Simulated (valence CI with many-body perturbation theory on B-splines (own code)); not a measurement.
**Valence orbitals of Cf²⁵⁺**

Level of theory: configuration interaction combined with many-body perturbation theory (CI+MBPT): five valence electrons over a frozen Dirac-Fock core [Xe] 4f14, a basis of 7 s, 7 p, 8 d, 6 f, 4 g, 1 h functions for each j, with the one-electron correlation potential Σ1, the two-electron term Σ2, the three-electron term Σ3, Breit, model QED; selected CI, second order for the rest (own B-spline code, finite nucleus).

No measured levels were compared; by estimate terms of the open shell hold to 2 to 4 % of their energy, and close levels can change places. Only levels of the ground parity were solved; by the run's estimate the other parity begins above the list, which can be wrong where configurations are misplaced.

These are the spectroscopic orbitals of the CI (the correlating ones are not listed), shaped by the core and the other valence electrons. h is the expectation value of the core's Dirac-Fock operator, without the valence repulsion; Σ1 is computed up to l = 3 at one energy for each symmetry, that of its lowest orbital but kept below the first core excitation, so for empty shells it is not the orbital's own correlation shift; Breit and QED include the response of the core.

```tsv
Orbital	h (hartree)	Σ1 (cm⁻¹)	Breit (cm⁻¹)	QED (cm⁻¹)	⟨r⟩ (bohr)
6s1/2	-23.955	-14396	3399	2843	1.008
7s1/2	-15.64	-5556	1789	1492	1.547
8s1/2	-11.049	-2883	1036	878	2.203
6p1/2	-22.56	-13393	5103	312	1.045
7p1/2	-14.885	-5523	2761	171	1.600
8p1/2	-10.592	-2940	1611	103	2.272
6p3/2	-20.989	-9744	2284	423	1.131
7p3/2	-14.046	-4355	1290	240	1.700
8p3/2	-10.087	-2402	912	147	2.390
5d3/2	-31.09	-19400	4406	-627	0.6798
6d3/2	-18.808	-8463	1913	-197	1.195
7d3/2	-12.825	-4176	1052	-104	1.807
5d5/2	-30.439	-17883	2452	-314	0.6973
6d5/2	-18.51	-8343	1148	-75.8	1.216
7d5/2	-12.66	-4154	659	-38.4	1.832
5f5/2	-24.726	-32151	546	-487	0.7644
6f5/2	-15.88	-9218	367	-191	1.335
5f7/2	-24.571	-28143	-256	-377	0.7718
6f7/2	-15.8	-8727	-6.7	-143	1.343
5g7/2	-19.343		-441	-206	0.8667
5g9/2	-19.332		-675	-186	0.8682
```

Among the shells of the start configuration 5d5, Σ1 is largest in size for 5d3/2, where it is 0.28 % of h.

Lowest root of each symmetry, sizes in configuration state functions:

```json
{"J": "1/2", "Parity": "even", "Roots": "4", "Reference": "13", "Variational": "21913", "Second order": "423738", "Change by selected CI (cm⁻¹)": "-21120", "Change by second order (cm⁻¹)": "-27"}
{"J": "3/2", "Parity": "even", "Roots": "7", "Reference": "19", "Variational": "26000", "Second order": "926431", "Change by selected CI (cm⁻¹)": "-19281", "Change by second order (cm⁻¹)": "-62"}
{"J": "5/2", "Parity": "even", "Roots": "10", "Reference": "24", "Variational": "26908", "Second order": "1391125", "Change by selected CI (cm⁻¹)": "-18533", "Change by second order (cm⁻¹)": "-95"}
{"J": "7/2", "Parity": "even", "Roots": "7", "Reference": "20", "Variational": "24485", "Second order": "1346204", "Change by selected CI (cm⁻¹)": "-18489", "Change by second order (cm⁻¹)": "-161"}
{"J": "9/2", "Parity": "even", "Roots": "5", "Reference": "14", "Variational": "24752", "Second order": "1336902", "Change by selected CI (cm⁻¹)": "-18962", "Change by second order (cm⁻¹)": "-156"}
{"J": "11/2", "Parity": "even", "Roots": "3", "Reference": "7", "Variational": "25255", "Second order": "1225436", "Change by selected CI (cm⁻¹)": "-17524", "Change by second order (cm⁻¹)": "-63"}
{"J": "13/2", "Parity": "even", "Roots": "1", "Reference": "3", "Variational": "18858", "Second order": "628206", "Change by selected CI (cm⁻¹)": "-16822", "Change by second order (cm⁻¹)": "-39"}
```

Cost: the calculation behind this took 6.6 min of wall time on one thread of Arm Neoverse V1. The host was shared, so the time is rough.
